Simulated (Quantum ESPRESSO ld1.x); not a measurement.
The numbers below are computed, except where a source is named.
Fr, configuration [Rn] 7s1 (the NIST ground configuration). Code: ld1.x of Quantum ESPRESSO 7.5. Model: scalar-relativistic Kohn-Sham, LDA (Slater exchange, VWN5 correlation), spin-unpolarised, spherical densities, point nucleus.

Normalised radial functions P(r) = r R(r), r in bohr:

```
   r/bohr * 7s (the largest magnitude, 0.477, reaches the edge; | marks zero)
0.0008137                             |*
 0.001358                             |*
 0.002266                             |*
  0.00378                             | *
 0.006308                             | *
  0.01053                             |*
  0.01756                             *
  0.02931                           * |
   0.0489                           * |
   0.0816                             | *
   0.1362                             |  *
   0.2272                         *   |
   0.3791                            *|
   0.6326                             |       *
    1.056                     *       |
    1.761                     *       |
    2.939                             |                *
    4.944                             |                          *
    8.249                             |            *
    13.76                             | *
    22.97                             *
```

7s: eigenvalue -2.332 eV, 6 radial nodes at r = 0.0170, 0.0690, 0.177, 0.393, 0.860, 2.12 bohr, <r> = 5.39 bohr, 90 % of the charge inside 8.00 bohr.

Run time: the calculation behind this took 0.73 s on one thread (processor not recorded).
